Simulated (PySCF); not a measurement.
## Structure elucidation problem

An unknown has the formula C7H12N2. Its calculated NMR data are:

1H NMR (400 MHz, computed): δ 6.76 (m, 1H), 6.32 (t, 1H), 5.54 (m, 1H), 5.50 (m, 1H), 1.94 (m, 2H), 1.77 (s, 3H), 1.09 (t, 3H).

13C{1H} NMR (computed): δ 147.5 (CH), 134.7 (C), 131.9 (CH), 119.9 (CH2), 25.3 (CH2), 13.7 (CH3), 11.4 (CH3).

Computed data (PySCF): GIAO PBE0/pcSseg-1 shieldings, structure optimised with GFN2-xTB. Fast rotation and ring inversion assumed for equivalent nuclei, non-relativistic, isolated molecule, one conformer.

References, each an isolated molecule treated in the same way: 1H (σref 31.72) and 13C (σref 186.93) vs TMS.

Q: Which of these isomers gave the spectra?
A. C=CN1CCC(CC)=N1
B. CCn1nc(C)cc1C
C. CCCc1cncn1C
D. C=C/C=N\N=C(\C)CC
E. C=C/C(C)=N/N=C\CC
F. CC(C)c1cn(C)cn1

A: E. 

1. Rings plus π bonds: 3 (no ring in the answer).
2. 7 carbon signals for 7 carbons: no two carbons are equivalent.
3. Carbon types of the structure: 1 × C, 2 × CH, 2 × CH2, 2 × CH3, which accounts for all hydrogens.
4. δC 147.5: alkene CH; the olefinic region.
5. δC 134.7, 131.9: C=N carbon.
6. δC 119.9: terminal =CH2 carbon; as expected for a trigonal carbon in a double bond.
7. δC 25.3: sp3 CH2; aliphatic region, no heteroatom directly attached.
8. δH 6.76: hydrogen on an alkene CH; a vinylic proton, deshielded by the sp2 carbon and the C=C anisotropy.

The others: CCn1nc(C)cc1C would give 5 signals for carbon-bound and other non-exchanging H, not 7; C=C/C=N\N=C(\C)CC has carbons computed at 137.2, 134.6, 130.5, 126.5, 28.3, 24.2, 15.0; CC(C)c1cn(C)cn1 would give 6 carbon signals, not 7; CCCc1cncn1C would give 6 signals for carbon-bound and other non-exchanging H, not 7; C=CN1CCC(CC)=N1 has carbons computed at 150.7, 141.2, 79.7, 47.1, 35.7, 27.8, 16.2, with a different DEPT pattern.

Shifts are as computed. Against solution values, carbons near 30 ppm lie about +3 ppm off and those near 130 ppm about +5 ppm. Of 1211 compounds with measured shifts, 218 miss one by over three times the rms of a fit or turn the order of signals round; such compounds aren't used in these exercises. No couplings were computed; multiplicities are counted from neighbouring protons, with m where these are inequivalent, close in shift, in a saturated or five-membered ring or joined by F or P, and br s for small geminal =CH2 splittings.

Cost: 6 timed runs behind this (PBE0/pcSseg-1 NMR shielding; inputs of 21 atoms) took 30 s to 2.5 min of wall time each (median 47 s), on one thread of Intel Xeon 6975P-C or Intel Xeon at 2.5 GHz (where recorded). Some hosts were shared, so the times are rough.
